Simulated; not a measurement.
Neutral iodine, 53 electrons, occupied as [Kr] 4d9 5s2 5p5 6s1 (not the ground configuration). All-electron calculation, Dirac Kohn-Sham, PBE, spin-unpolarised, spherical densities, point nucleus; open shells fill j = l - 1/2 first. Program: a radial shooting solver on a logarithmic mesh with Libxc functionals.

Spin-orbit splittings of the eigenvalues, e(l+1/2) - e(l-1/2), with zeta = 2 splitting/(2l+1) and mean radii in bohr:

[
 {"shell": "2p", "occ.": "6", "splitting (eV)": "298.7", "zeta (eV)": "199.1", "<r> j=l-1/2": "0.09847", "<r> j=l+1/2": "0.1041"},
 {"shell": "3p", "occ.": "6", "splitting (eV)": "56.25", "zeta (eV)": "37.50", "<r> j=l-1/2": "0.3039", "<r> j=l+1/2": "0.3155"},
 {"shell": "3d", "occ.": "10", "splitting (eV)": "11.83", "zeta (eV)": "4.732", "<r> j=l-1/2": "0.2864", "<r> j=l+1/2": "0.2900"},
 {"shell": "4p", "occ.": "6", "splitting (eV)": "11.13", "zeta (eV)": "7.419", "<r> j=l-1/2": "0.7674", "<r> j=l+1/2": "0.7947"},
 {"shell": "4d", "occ.": "9", "splitting (eV)": "1.785", "zeta (eV)": "0.7142", "<r> j=l-1/2": "0.8967", "<r> j=l+1/2": "0.9073"},
 {"shell": "5p", "occ.": "5", "splitting (eV)": "1.269", "zeta (eV)": "0.8463", "<r> j=l-1/2": "2.183", "<r> j=l+1/2": "2.280"}
]

Time and hardware: the calculation behind this took 0.15 s (wall time) on one thread (processor not recorded).
